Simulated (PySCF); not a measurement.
These compounds are isomers of formula C₈H₁₁N.

A. SMILES CNCc1ccccc1
B. `CCc1ccccc1N`
C. SMILES CN(C)c1ccccc1

Spectrum 1. ¹H NMR (500 MHz, computed): δ 7.32 (m, 1H), 7.30 (d, 1H), 6.91 (m, 1H), 6.73 (d, 1H), 3.42 (br s, 2H), 2.57 (q, 2H), 1.10 (t, 3H). ¹³C{¹H} NMR (computed): δ 149.0 (C), 135.6 (CH), 133.0 (CH), 131.0 (C), 122.9 (CH), 118.3 (CH), 29.5 (CH2), 17.7 (CH3).

Spectrum 2. ¹H NMR (500 MHz, computed): δ 7.72 (m, 2H), 7.60 (m, 2H), 7.54 (m, 1H), 3.68 (s, 2H), 2.76 (s, 3H), -0.06 (br s, 1H). ¹³C{¹H} NMR (computed): δ 147.0 (C), 135.4 (CH), 133.6 (CH), 132.7 (CH), 63.1 (CH2), 40.7 (CH3).

Spectrum 3. ¹H NMR (500 MHz, computed): δ 7.52 (m, 2H), 6.97 (t, 1H), 6.69 (d, 2H), 3.05 (s, 6H). ¹³C{¹H} NMR (computed): δ 153.0 (C), 134.8 (CH), 121.1 (CH), 114.9 (CH), 42.6 (CH3).

PySCF 2.14 calculation with coordinates at the GFN2-xTB level and GIAO PBE0/pcSseg-1 shieldings; one computed conformer, averaged over atoms made equivalent by symmetry, fast rotation or ring inversion, non-relativistic, isolated molecule.

Referencing at the same level of theory: ¹H (σ = 31.72 ppm), ¹³C (σ = 186.93 ppm) vs TMS. Where no couplings were computed, multiplicities follow the n + 1 count of equivalent neighbours, and m marks all less simple cases (inequivalent or close neighbours, rings, F or P nearby). Shifts are as computed. Against solution values, carbons near 30 ppm lie about +3 ppm off and those near 130 ppm about +5 ppm. Of 1211 compounds with measured shifts, 218 miss one by over three times the rms of a fit or turn the order of signals round; such compounds aren't used in these exercises. OH and NH positions are gas-phase values without hydrogen bonding to other molecules.

Match each spectrum to its structure.

## Answers

1–B, 2–A, 3–C.

- Spectrum 1 (B): 8 ¹³C signals; δC 149.0 is an aromatic carbon bearing nitrogen; δC 135.6 is an aromatic CH.
- Spectrum 2 (A): 6 ¹³C signals; δC 135.4 is an aromatic CH; δC 133.6 is an aromatic CH.
- Spectrum 3 (C): 5 ¹³C signals; δC 153.0 is an aromatic carbon bearing nitrogen; δC 134.8 is an aromatic CH.

Cost: 3 timed runs behind this (PBE0/pcSseg-1 NMR shielding; inputs of 20 atoms) took 40 to 55 s of wall time each, on one thread (processor not recorded).
